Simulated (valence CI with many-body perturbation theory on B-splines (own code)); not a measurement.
Forbidden lines of Mc CIX

Method: configuration interaction combined with many-body perturbation theory (CI+MBPT): five valence electrons over a frozen Dirac-Fock core [He], radial functions for each j: 9 s, 9 p, 8 d, 6 f, 3 g, 1 h, with the one-electron correlation potential Σ1 (screened to all orders), the two-electron term Σ2, the three-electron term Σ3, Breit, model QED; selected single and double excitations, second order for the rest (own B-spline code, finite nucleus).

The last digits are not significant, and no measured levels were compared; by estimate large intervals hold to a few tenths of a per cent, small ones and those within an open d or f shell to about a per cent. Among the levels kept, up to 1800 cm⁻¹ of a level comes from second order outside the variational space, and about a tenth of that is noise between levels of different J, which matters for small intervals. The start configuration was taken from a lighter ion of the sequence.

Lines 1 to 44 of 44 in falling wavelength, among levels below 291630 × 10³ cm⁻¹, chosen from the decays that carry over 1 % of a level's rate. Wavelengths and rates use the calculated energies. Electric multipoles are in the length gauge, E1 and E2 with the static RPA response of the core. S is in atomic units (e²a₀⁴ for E2 and M2, e²a₀⁶ for E3), for M1 in squared Bohr magnetons. Weak lines are less certain than strong ones. Lines between different terms over intervals too small for the method are left out, as are lines whose strength nearly cancels.

Levels are named by their leading jj configuration (3d3/2^4 stands for four electrons in 3d with j = 3/2), which in mixed levels can hold well under half, so a name can repeat and another be missing. Letters in brackets count levels of one name in rising energy.

```csv
λ vac (nm),Upper,Lower,Type,A (s⁻¹),S (a.u.)
0.1463,(2s^2 2p1/2^2 4p3/2) J=3/2,(2s^2 2p1/2^2 3p3/2) J=3/2,E2,2.43e+12,5.81e-05
0.09881,(2s^2 2p1/2^2 4d3/2) J=3/2,(2s^2 2p1/2^2 3s) J=1/2,E2,1.31e+13,4.42e-05
0.09760,(2s^2 2p1/2^2 4f5/2) J=5/2,(2s^2 2p1/2^2 3p1/2) J=1/2,E2,2.65e+13,1.26e-04
0.09554,(2s^2 2p1/2 2p3/2^2) J=3/2,(2s^2 2p1/2^2 2p3/2) J=3/2,M1,1.60e+13,2.07e+00
0.09554,(2s^2 2p1/2 2p3/2^2) J=3/2,(2s^2 2p1/2^2 2p3/2) J=3/2,E2,2.28e+11,6.47e-07
0.09547,(2s^2 2p1/2 2p3/2^2) J=5/2,(2s^2 2p1/2^2 2p3/2) J=3/2,M1,2.65e+12,5.13e-01
0.09547,(2s^2 2p1/2 2p3/2^2) J=5/2,(2s^2 2p1/2^2 2p3/2) J=3/2,E2,7.84e+11,3.33e-06
0.09519,(2s^2 2p1/2 2p3/2 3p1/2) J=1/2,(2s^2 2p1/2^2 3p1/2) J=1/2,M1,1.08e+13,6.90e-01
0.09518,(2s^2 2p1/2 2p3/2 3p1/2) J=3/2 [a],(2s^2 2p1/2^2 3p1/2) J=1/2,M1,7.08e+12,9.05e-01
0.09517,(2s^2 2p1/2 2p3/2 3p1/2) J=5/2,(2s^2 2p1/2^2 3p1/2) J=1/2,E2,5.67e+11,2.37e-06
0.09481,(2s^2 2p3/2^3) J=3/2,(2s^2 2p1/2 2p3/2^2) J=1/2,M1,4.05e+12,5.12e-01
0.09458,(2s^2 2p1/2 2p3/2^2) J=1/2,(2s^2 2p1/2^2 2p3/2) J=3/2,M1,8.17e+12,5.13e-01
0.09458,(2s^2 2p1/2 2p3/2^2) J=1/2,(2s^2 2p1/2^2 2p3/2) J=3/2,E2,5.86e+11,7.92e-07
0.09420,(2s^2 2p1/2 2p3/2 3p1/2) J=3/2 [b],(2s^2 2p1/2^2 3p1/2) J=1/2,M1,3.61e+12,4.48e-01
0.09393,(2s^2 2p3/2^3) J=3/2,(2s^2 2p1/2 2p3/2^2) J=5/2,M1,4.17e+12,5.12e-01
0.09393,(2s^2 2p3/2^3) J=3/2,(2s^2 2p1/2 2p3/2^2) J=5/2,E2,1.26e+12,3.29e-06
0.09387,(2s^2 2p3/2^3) J=3/2,(2s^2 2p1/2 2p3/2^2) J=3/2,M1,1.65e+13,2.02e+00
0.06243,(2s^2 2p1/2 2p3/2 3p1/2) J=1/2,(2s^2 2p1/2 2p3/2^2) J=1/2,M1,2.26e+12,4.09e-02
0.06243,(2s^2 2p1/2 2p3/2 3p1/2) J=3/2 [a],(2s^2 2p1/2 2p3/2^2) J=1/2,E2,2.42e+12,8.20e-07
0.06243,(2s^2 2p1/2 2p3/2 3p1/2) J=3/2 [a],(2s^2 2p1/2 2p3/2^2) J=1/2,M1,1.34e+12,4.85e-02
0.06242,(2s^2 2p1/2 2p3/2 3p1/2) J=5/2,(2s^2 2p1/2 2p3/2^2) J=1/2,E2,5.92e+12,3.00e-06
0.06217,(2s^2 2p1/2^2 3p1/2) J=1/2,(2s^2 2p1/2^2 2p3/2) J=3/2,E2,3.03e+13,5.03e-06
0.06217,(2s^2 2p1/2^2 3p1/2) J=1/2,(2s^2 2p1/2^2 2p3/2) J=3/2,M1,6.78e+12,1.21e-01
0.06205,(2s^2 2p1/2 2p3/2 3p1/2) J=1/2,(2s^2 2p1/2 2p3/2^2) J=5/2,E2,6.13e+12,1.01e-06
0.06205,(2s^2 2p1/2 2p3/2 3p1/2) J=3/2 [a],(2s^2 2p1/2 2p3/2^2) J=5/2,M1,4.51e+12,1.60e-01
0.06205,(2s^2 2p1/2 2p3/2 3p1/2) J=3/2 [a],(2s^2 2p1/2 2p3/2^2) J=5/2,E2,8.08e+11,2.65e-07
0.06204,(2s^2 2p1/2 2p3/2 3p1/2) J=5/2,(2s^2 2p1/2 2p3/2^2) J=5/2,E2,1.71e+13,8.41e-06
0.06204,(2s^2 2p1/2 2p3/2 3p1/2) J=5/2,(2s^2 2p1/2 2p3/2^2) J=5/2,M1,3.22e+12,1.71e-01
0.06203,(2s^2 2p1/2 2p3/2 3p1/2) J=1/2,(2s^2 2p1/2 2p3/2^2) J=3/2,E2,9.20e+12,1.51e-06
0.06203,(2s^2 2p1/2 2p3/2 3p1/2) J=1/2,(2s^2 2p1/2 2p3/2^2) J=3/2,M1,5.77e+12,1.02e-01
0.06202,(2s^2 2p1/2 2p3/2 3p1/2) J=3/2 [a],(2s^2 2p1/2 2p3/2^2) J=3/2,E2,1.70e+13,5.57e-06
0.06202,(2s^2 2p1/2 2p3/2 3p1/2) J=5/2,(2s^2 2p1/2 2p3/2^2) J=3/2,E2,4.27e+12,2.10e-06
0.06201,(2s^2 2p1/2 2p3/2 3p1/2) J=3/2 [b],(2s^2 2p1/2 2p3/2^2) J=1/2,E2,3.49e+12,1.14e-06
0.06163,(2s^2 2p1/2 2p3/2 3p1/2) J=3/2 [b],(2s^2 2p1/2 2p3/2^2) J=5/2,E2,1.63e+13,5.16e-06
0.06163,(2s^2 2p1/2 2p3/2 3p1/2) J=3/2 [b],(2s^2 2p1/2 2p3/2^2) J=5/2,M1,9.65e+11,3.35e-02
0.06160,(2s^2 2p1/2 2p3/2 3p1/2) J=3/2 [b],(2s^2 2p1/2 2p3/2^2) J=3/2,M1,3.25e+12,1.13e-01
0.06160,(2s^2 2p1/2 2p3/2 3p1/2) J=3/2 [b],(2s^2 2p1/2 2p3/2^2) J=3/2,E2,2.56e+12,8.12e-07
0.05215,(2s^2 2p1/2^2 3p3/2) J=3/2,(2s^2 2p1/2^2 2p3/2) J=3/2,E2,2.07e+13,2.85e-06
0.03844,(2s^2 2p1/2^2 4p3/2) J=3/2,(2s^2 2p1/2^2 2p3/2) J=3/2,E2,8.04e+12,2.41e-07
0.03798,(2s^2 2p1/2^2 4f5/2) J=5/2,(2s^2 2p1/2^2 2p3/2) J=3/2,E2,2.22e+13,9.40e-07
0.03782,(2s^2 2p1/2^2 4f7/2) J=7/2,(2s^2 2p1/2^2 2p3/2) J=3/2,E2,9.01e+13,4.98e-06
0.03761,(2s^2 2p1/2 2p3/2 3p1/2) J=1/2,(2s^2 2p1/2^2 2p3/2) J=3/2,M1,4.23e+11,1.67e-03
0.03761,(2s^2 2p1/2 2p3/2 3p1/2) J=3/2 [a],(2s^2 2p1/2^2 2p3/2) J=3/2,M1,4.22e+11,3.33e-03
0.03761,(2s^2 2p1/2 2p3/2 3p1/2) J=5/2,(2s^2 2p1/2^2 2p3/2) J=3/2,M1,4.14e+11,4.90e-03
```

Time and hardware: the calculation behind this took 2.7 min on one thread of Arm Neoverse V1. The host was shared with other jobs, which can slow a run.
